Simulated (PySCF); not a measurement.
# Computed vibrations of [Nd(CO)2]3+

[Nd(CO)2]3+ (singlet in the valence; each metal's 4f electrons, 3 of them, lie in its core potential, out of spins and levels). PySCF 2.14.0, RKS PBE0, Nd lcecp-1-SVP with ECP49, C def2-SVP, O def2-SVP; non-relativistic Hamiltonian with scalar-relativistic core potentials where named; density fitting; no spin-orbit coupling. Central differences of gradients.

```xyz
5

Nd    0.0000    0.0000    0.0000
C     0.0000    0.0000    2.7204
O     0.0000    0.0000    3.8325
C     0.0000    0.0000   -2.7204
O     0.0000    0.0000   -3.8325
```

Run from Python with OMP_NUM_THREADS=2. Where DIIS fails, smearing, a level shift and second-order steps follow.
It took 22 s on 2 threads of Arm Neoverse V1, on a shared host.

What are the harmonic wavenumbers and infrared intensities?

Modes are labelled in D∞h; negative numbers are unstable modes, those under 60 cm⁻¹ near the noise; a finer grid moves soft modes by up to 10 cm⁻¹.
| cm⁻¹ | km/mol | symmetry |
| --- | --- | --- |
| -44 | – | πu |
| -44 | – | πu |
| 223 | 0.0 | σg+ |
| 232 | 0.0 | πu |
| 232 | 0.0 | πu |
| 243 | 48.8 | σu+ |
| 247 | 0.0 | πg |
| 247 | 0.0 | πg |
| 2406 | 0.5 | σu+ |
| 2407 | 0.0 | σg+ |

Is this a minimum?

Probably not: 2 unstable, though so soft as to be near the noise; the lowest moves the atoms so:
```
Nd  -0.20  0.01  0.00
C    0.41 -0.02  0.00
O    0.55 -0.03  0.00
C    0.41 -0.02  0.00
O    0.55 -0.03  0.00
```

An lcecp potential fixes the number of 4f electrons, so in runs with it no electron can move into or out of that shell.
